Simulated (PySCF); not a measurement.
Intended: C₃H₇O₃ (SMILES COC(=O)[OH+]C), charge +1, singlet, at a GFN2-xTB geometry, HF/6-31G, IEF-PCM(water) (PySCF).

PySCF was given this input:
```python
from pyscf import gto, scf, solvent

mol = gto.M(
    atom='''
C     2.43585417    0.25820039   -0.30187887
O     1.06923049   -0.07999695   -0.64736465
C     0.15989273    0.05261656    0.22457531
O     0.01849444    0.43871794    1.31064734
O    -1.12080091   -0.53795150   -0.47714864
C    -2.39916201   -0.13617669    0.07708699
H     2.48167924    0.75994961    0.66350203
H     3.00919852   -0.66826957   -0.27987215
H     2.80800655    0.90597268   -1.09420875
H    -1.09012085   -0.44881684   -1.45238270
H    -2.29283014   -0.11441944    1.16188248
H    -2.70200913    0.84609141   -0.28379641
H    -3.12882563   -0.89450545   -0.20289748
''',
    basis='6-31g',
    charge=1,
    verbose=4,
)

mf = scf.RHF(mol)
mf = mf.PCM()
mf.with_solvent.method = 'IEFPCM-SMD'
mf.with_solvent.eps = 78.3553
mf.kernel()
```

What the program printed (banner, timings and long lists left out):

```
[INPUT] 12 H     -2.702009130000   0.846091410000  -0.283796410000 AA   -5.106057241774   1.598881041247  -0.536297490035 Bohr   0.0
[INPUT] 13 H     -3.128825630000  -0.894505450000  -0.202897480000 AA   -5.912623532220  -1.690370317431  -0.383420668564 Bohr   0.0

nuclear repulsion = 258.382697852918
number of shells = 44
number of NR pGTOs = 160
number of NR cGTOs = 68
basis = 6-31g
ecp = {}

******** <class 'pyscf.solvent._attach_solvent.PCMRHF'> ********
method = PCMRHF
initial guess = minao
damping factor = 0
level_shift factor = 0
DIIS = <class 'pyscf.scf.diis.CDIIS'>
diis_start_cycle = 1
diis_space = 8
diis_damp = 0
SCF conv_tol = 1e-09
SCF conv_tol_grad = None
SCF max_cycles = 50
direct_scf = True
direct_scf_tol = 1e-13
******** <class 'pyscf.solvent.pcm.PCM'> (In testing) ********

WARN: PCM is an experimental feature. It is still in testing.
Features and APIs may be changed in the future.

lebedev_order = 29 (302 grids per sphere)
eps = 78.3553
frozen = False
Set gradient conv threshold to 3.16228e-05
Initial guess from minao.
Traceback (most recent call last):
  File "input.py", line 28, in <module>
  File "<string>", line 2, in kernel
  File "site-packages/pyscf/scf/hf.py", line 2099, in scf
  File "site-packages/pyscf/scf/hf.py", line 132, in kernel
  File "site-packages/pyscf/solvent/_attach_solvent.py", line 88, in get_veff
  File "site-packages/pyscf/solvent/ddcosmo.py", line 764, in kernel
  File "site-packages/pyscf/solvent/pcm.py", line 470, in _get_vind
  File "site-packages/pyscf/solvent/pcm.py", line 445, in build
RuntimeError: Unknown implicit solvent model: IEFPCM-SMD
```

Q: Find the mistake and give the fix.

A: The model's name is misspelt. The program stops before any SCF cycle: `RuntimeError: Unknown implicit solvent model: IEFPCM-SMD`. Mend: 'IEF-PCM'.
```diff
 mf = mf.PCM()
-mf.with_solvent.method = 'IEFPCM-SMD'
+mf.with_solvent.method = 'IEF-PCM'
 mf.with_solvent.eps = 78.3553
```
The mended run converges to -341.90616 Eh.
